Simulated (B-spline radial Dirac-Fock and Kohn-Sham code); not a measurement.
## Compton profile of Fr⁶⁸⁺

System: francium as Fr⁶⁸⁺, configuration 1s2 2s2 2p6 3s2 3p6 3d1.

Model: the impulse approximation on Dirac-Fock orbitals of the configuration average with a finite nucleus. Program: an atomic code on a B-spline grid. pz is in atomic units of momentum; subshell profiles are per electron, for a selection of subshells; open shells are spread over both j values by their weights.

```
 pz   J total   J 2s1/2   J 3s1/2   J 3d5/2
  0    0.5212    0.0286    0.0579    0.0244
0.8    0.5198    0.0285    0.0573    0.0244
  1    0.5190    0.0285    0.0570    0.0244
1.2    0.5181    0.0284    0.0565    0.0244
1.4    0.5169    0.0284    0.0561    0.0244
1.6    0.5156    0.0283    0.0555    0.0244
1.8    0.5142    0.0283    0.0549    0.0244
  2    0.5125    0.0282    0.0542    0.0244
2.5    0.5077    0.0280    0.0522    0.0244
  3    0.5018    0.0277    0.0498    0.0244
  4    0.4869    0.0271    0.0443    0.0244
  5    0.4681    0.0262    0.0382    0.0243
  7    0.4205    0.0242    0.0259    0.0241
 10    0.3362    0.0204    0.0124    0.0229
 15    0.2138    0.0137   0.00535    0.0178
 20    0.1434   0.00800   0.00506    0.0111
 30   0.07912   0.00215   0.00219   0.00292
 40   0.04514  0.000819  0.000476  0.000674
 60   0.01643  0.000687  0.000172  4.62e-05
100  0.003839  0.000296  8.38e-05    < 1e-6
```

J(0) = 0.5212. The 3p3/2 subshell gives the largest part, 28 %.

Mean momentum ⟨p⟩ by subshell (a.u.): 1s1/2 100, 2s1/2 36.1, 2p1/2 46.9, 2p3/2 39.1, 3s1/2 19.5, 3p1/2 23.0, 3p3/2 20.7, 3d3/2 24.7, 3d5/2 23.9.

Values without a named source are computed, but for edge energies of neutral atoms, which are taken from tables.
